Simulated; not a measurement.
Task: The table gives one normalised radial function P(r) = r R(r) of Rn2+ in [Xe] 4f14 5d9 6s2 6p4 7s1 (r in bohr). Calculated with a radial shooting solver on a logarithmic mesh with Libxc functionals: scalar-relativistic Kohn-Sham, PBEsol, spin-polarised, spherical densities, finite nucleus; open shells are filled with parallel spins first (spin-orbit coupling, left out, can overturn this in heavy ions); Fermi nuclear charge, rms radius 5.6915 fm.

r	P
0.001289	0.0000
0.001761	0.0001
0.002425	0.0002
0.003313	0.0004
0.004563	0.0009
0.006234	0.0021
0.008585	0.0049
0.01173	0.0108
0.01615	0.0238
0.02206	0.0494
0.03039	0.0986
0.04151	0.1782
0.05717	0.2900
0.0781	0.3915
0.1076	0.3936
0.1469	0.1853
0.2023	-0.2346
0.2764	-0.5734
0.3807	-0.4449
0.5201	0.1988
0.7162	0.9087
0.9785	1.1141
1.347	0.7955
1.841	0.3636
2.535	0.0972
3.463	0.0143
4.769	0.0009
6.516	0.0000
8.973	0.0000
12.26	0.0000

Which n and l does it have? It may be an empty orbital.

Result: n = 5, l = 2: the number of nodes gives n - l - 1 = 2, the rise at small r (about r^(l+1), flatter next to the nucleus through relativity) gives l, and the extent must fit the shell. The curve is that of 5d up; the table hardly tells the two spins apart. 5d up: eigenvalue -75.921 eV, 2 radial nodes at r = 0.171, 0.479 bohr, <r> = 1.06 bohr, 90 % of the charge inside 1.55 bohr.

The run behind this took 0.41 s of wall time on one thread (processor not recorded).
